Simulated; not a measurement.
Species: Hf8+. Configuration: [Kr] 4d10 4f13 5s2 5p3.

Calculated with a radial shooting solver on a logarithmic mesh with Libxc functionals: Dirac Kohn-Sham, BLYP, spin-unpolarised, spherical densities, point nucleus; open shells are shared between the two j in proportion to 2j + 1; speed of light set to 1370.36 atomic units (10 times the physical value, a model run).

Energy parts (hartree):
| part | energy |
|---|---|
| total | -14314.0160 |
| kinetic | 14324.2819 |
| electron-nucleus | -33800.5073 |
| Hartree | 5451.8139 |
| exchange-correlation | -289.6044 |

Orbitals (lengths in bohr, moments of r in powers of bohr; r(max) is where P^2 peaks):
| orbital | occ. | eigenvalue (hartree) | r(max) |
|---|---|---|---|
| 1s1/2 | 2 | -2218.914 | 0.01394 |
| 2s1/2 | 2 | -366.4002 | 0.07606 |
| 2p1/2 | 2 | -350.9532 | 0.05905 |
| 2p3/2 | 4 | -350.5881 | 0.05911 |
| 3s1/2 | 2 | -86.38441 | 0.2095 |
| 3p1/2 | 2 | -79.27629 | 0.1975 |
| 3p3/2 | 4 | -79.19906 | 0.1977 |
| 3d3/2 | 4 | -65.95576 | 0.1562 |
| 3d5/2 | 6 | -65.93553 | 0.1563 |
| 4s1/2 | 2 | -20.57963 | 0.4726 |
| 4p1/2 | 2 | -17.64573 | 0.4741 |
| 4p3/2 | 4 | -17.62831 | 0.4743 |
| 4d3/2 | 4 | -12.30518 | 0.4723 |
| 4d5/2 | 6 | -12.30128 | 0.4724 |
| 4f5/2 | 5.57143 | -5.42018 | 0.4426 |
| 4f7/2 | 7.42857 | -5.41943 | 0.4427 |
| 5s1/2 | 2 | -6.16850 | 1.064 |
| 5p1/2 | 1 | -5.24747 | 1.130 |
| 5p3/2 | 2 | -5.24437 | 1.131 |
| 5d3/2 | 0 | -3.74841 | 1.314 |
| 5d5/2 | 0 | -3.74787 | 1.314 |
| 6s1/2 | 0 | -2.91733 | 2.190 |

The highest occupied level is 5p3/2 at -142.71 eV. The density falls to 0.001 e/bohr^3 at r = 2.52 bohr.

Time and hardware: the run behind this took 0.18 s of wall time on one thread (processor not recorded).
